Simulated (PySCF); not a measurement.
## Unknown compound

An unknown has the formula C₅H₇F₂NOSi. Its calculated NMR data are:

¹H NMR (400 MHz, computed): δ 5.07 (m, 1H), 4.81 (m, 1H), 4.29 (m, 1H), 2.94 (m, 1H), 2.53 (m, 1H), 1.17 (m, 1H), 1.05 (m, 1H).

¹³C{¹H} NMR (computed): δ 112.7 (C), 103.5 (C), 64.6 (CH), 34.4 (CH2), 5.0 (CH2).

[PySCF 2.14.0 with density-fitted response routines: shielding tensors at KT2/pcSseg-1 (GIAO); PBE0-D3(BJ)/def2-SVP structure; no relativistic terms; gas phase; a single conformation]

Scale: ¹H (σref 31.18) and ¹³C (σref 183.22) against TMS (reference shieldings calculated alike).

**Question.** Choose the structure that fits.
A. N#C[Si@@H]1C[C@@H](F)OC[C@H]1F
B. N#C[Si@@H]1C[C@H](F)OC[C@@H]1F
C. N#CC(F)(F)O[C@H]1CC[SiH2]1
D. N#C[Si@@H]1C[C@@H](F)OC[C@@H]1F

**Answer.** C. 

- Rings plus π bonds: 3 (1 ring in the answer).
- 5 carbon signals for 5 carbons: no two carbons are equivalent.
- Carbon types of the structure: 2 × C, 1 × CH, 2 × CH2, leaving 2 H on heteroatoms.
- δC 112.7: fully substituted sp3 carbon bonded to 2 F and O, α to a nitrile; 3 electronegative neighbours deshield it.
- δC 103.5: nitrile carbon; C≡N carbons fall here, among the sp2 signals but without a proton.
- δC 64.6: sp3 CH bonded to O and Si; pulled downfield by the heteroatom.
- δC 5.0: sp3 CH2 bonded to Si; an electropositive neighbour leaves it electron-rich and shielded.
- δH 4.29: hydrogen on an sp3 CH bonded to O and Si; its carbon carries O, an electronegative neighbour.

The others: N#C[Si@@H]1C[C@@H](F)OC[C@H]1F has carbons computed at 110.2, 108.4, 81.3, 61.9, 20.7, with a different DEPT pattern; N#C[Si@@H]1C[C@H](F)OC[C@@H]1F has carbons computed at 109.2, 107.4, 79.6, 61.7, 20.7, with a different DEPT pattern; N#C[Si@@H]1C[C@@H](F)OC[C@@H]1F has carbons computed at 110.1, 109.2, 81.4, 66.0, 16.7, with a different DEPT pattern.

Splittings by ¹⁹F in the carbon and heteronuclear signals aren't shown, as no couplings were computed. Shifts are as computed. Against solution values, carbons near 30 ppm lie about +2 ppm off and those near 130 ppm about -5 ppm. Of 1309 compounds with measured shifts, 239 miss one by over three times the rms of a fit or turn the order of signals round; such compounds aren't used in these exercises. No couplings were computed; multiplicities are counted from neighbouring protons, with m where these are inequivalent, close in shift, in a saturated or five-membered ring or joined by F or P, and br s for small geminal =CH2 splittings.

Cost: 4 timed runs behind this (KT2/pcSseg-1 NMR shielding; inputs of 17 atoms) took 36 to 89 s of wall time each, on one thread of Arm Neoverse N1 or Intel Xeon 6975P-C. The hosts were shared, so the times are rough.
